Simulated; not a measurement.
Bk I, configuration [Rn] 5f9 7s2.

All-electron calculation, Dirac Kohn-Sham, BLYP, spin-unpolarised, spherical densities, point nucleus; open shells fill j = l - 1/2 first. Program: a radial shooting solver on a logarithmic mesh with Libxc functionals.

Energy parts (hartree):
total: -32230.6452
kinetic: 40879.3284
electron-nucleus: -84506.0311
Hartree: 11926.7288
exchange-correlation: -530.6714

Orbitals (lengths in bohr, moments of r in powers of bohr):
| orbital | occ. | eigenvalue (hartree) | <r^2> | <1/r> | <r> |
|---|---|---|---|---|---|
| 1s1/2 | 2 | -4851.631 | 0.0002239 | 136.2 | 0.01257 |
| 2s1/2 | 2 | -924.6581 | 0.003270 | 34.81 | 0.05193 |
| 2p1/2 | 2 | -892.7032 | 0.002228 | 34.64 | 0.04175 |
| 2p3/2 | 4 | -708.8192 | 0.003388 | 24.24 | 0.05270 |
| 3s1/2 | 2 | -237.2409 | 0.02122 | 12.56 | 0.1356 |
| 3p1/2 | 2 | -222.7921 | 0.01897 | 12.44 | 0.1270 |
| 3p3/2 | 4 | -179.8278 | 0.02503 | 9.677 | 0.1467 |
| 3d3/2 | 4 | -157.5905 | 0.01865 | 9.582 | 0.1260 |
| 3d5/2 | 6 | -149.1614 | 0.02024 | 9.059 | 0.1317 |
| 4s1/2 | 2 | -62.22394 | 0.09731 | 5.386 | 0.2933 |
| 4p1/2 | 2 | -55.62898 | 0.09648 | 5.265 | 0.2909 |
| 4p3/2 | 4 | -44.12962 | 0.1228 | 4.318 | 0.3288 |
| 4d3/2 | 4 | -33.83385 | 0.1205 | 4.144 | 0.3234 |
| 4d5/2 | 6 | -31.76345 | 0.1286 | 3.959 | 0.3344 |
| 4f5/2 | 6 | -18.20052 | 0.1186 | 3.712 | 0.3190 |
| 4f7/2 | 8 | -17.63728 | 0.1224 | 3.643 | 0.3243 |
| 5s1/2 | 2 | -14.07966 | 0.4044 | 2.427 | 0.6013 |
| 5p1/2 | 2 | -11.42208 | 0.4344 | 2.311 | 0.6218 |
| 5p3/2 | 4 | -8.52745 | 0.5539 | 1.952 | 0.7023 |
| 5d3/2 | 4 | -4.67283 | 0.6815 | 1.731 | 0.7744 |
| 5d5/2 | 6 | -4.24313 | 0.7317 | 1.658 | 0.8025 |
| 6s1/2 | 2 | -1.97664 | 1.986 | 1.009 | 1.332 |
| 6p1/2 | 2 | -1.20316 | 2.518 | 0.8884 | 1.494 |
| 6p3/2 | 4 | -0.75982 | 3.569 | 0.7278 | 1.775 |
| 7s1/2 | 2 | -0.14172 | 18.08 | 0.3150 | 3.981 |
| 5f5/2 | 6 | -0.14004 | 1.947 | 1.105 | 1.236 |
| 5f7/2 | 3 | -0.08719 | 2.194 | 1.064 | 1.298 |

The highest occupied level is 5f7/2 at -2.373 eV. The density falls to 0.001 e/bohr^3 at r = 5.11 bohr. Summed over all electrons, <r^2> = 92.93 bohr^2, which gives a Langevin (diamagnetic) susceptibility term of -73.6 x 10^-6 cm^3/mol. For comparison, the ionisation energy in NIST's Atomic Spectra Database is 6.198 eV (measured). In exact Kohn-Sham theory the highest level is minus the ionisation energy, but local and semilocal functionals leave it too shallow, through self-interaction and a potential that decays too fast; potentials with the right tail come closer.

Beside tabulated values, note that spin-unpolarised runs miss the spin-polarisation part of the exchange energy of open shells.

Timing: the run behind this took 0.31 s of wall time on one thread (processor not recorded).
